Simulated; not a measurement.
Gas-phase reaction (SMILES): C=CCCC(C)C [5-methylhex-1-ene] -> C=CC[CH]C(C)C + H atom; the C-H bond at the site shown breaks (other sites are not compared here).

Structures are relaxed separately at B3LYP-D3(BJ)/def2-TZVP, one conformer each, not searched for the lowest. Valence correlation only, unless marked. Open shells are spin-unrestricted. Spin-orbit coupling is left out. No relativistic terms. CBS marks a two-point X^-3 extrapolation of the correlation energy; Hartree-Fock from the larger set. The bracket is a focal-point correction in the basis named. Thermal terms are rigid-rotor harmonic-oscillator values from B3LYP-D3(BJ) frequencies at 298.15 K and 1 atm. 1 Eh = 627.5095 kcal/mol. Atoms have translation alone.

```json
[
 {"species": "C=CCCC(C)C", "E, RI-MP2/CBS(cc-pVTZ,cc-pVQZ)+[CCSD(T)-MP2]/cc-pVTZ (Eh)": "-274.78689", "E, PBE-D3(BJ)/def2-TZVPD (unnamed code + dftd3) (Eh)": "-274.87429", "H - E (Eh)": "0.20326"},
 {"species": "C=CC[CH]C(C)C", "E, RI-MP2/CBS(cc-pVTZ,cc-pVQZ)+[CCSD(T)-MP2]/cc-pVTZ (Eh)": "-274.11564", "E, PBE-D3(BJ)/def2-TZVPD (unnamed code + dftd3) (Eh)": "-274.21310", "H - E (Eh)": "0.18918"},
 {"species": "H atom", "E, RI-MP2/CBS(cc-pVTZ,cc-pVQZ)+[CCSD(T)-MP2]/cc-pVTZ (Eh)": "-0.49995", "E, PBE-D3(BJ)/def2-TZVPD (unnamed code + dftd3) (Eh)": "-0.49962", "H - E (Eh)": "0.00236"}
]
```

Q: Work out ΔE and ΔH at 298.15 K at the first level, then ΔH at the second.

A: 
1. ΔE = [(-274.11564) + (-0.49995)] - [(-274.78689)] = 0.17130 Eh = 107.5 kcal/mol at RI-MP2/CBS(cc-pVTZ,cc-pVQZ)+[CCSD(T)-MP2]/cc-pVTZ.
2. The terms H - E add up to -0.01172 Eh, so ΔH = (0.17130 + (-0.01172))×627.5095 = 100.1 kcal/mol.
3. At PBE-D3(BJ)/def2-TZVPD the same steps give ΔE = 101.4 and ΔH = 94.0 kcal/mol, a shift of -6.1 from the first level.
4. These values are not checked against measurement here, since the tables used lack a sound gas-phase enthalpy of formation for at least one species.
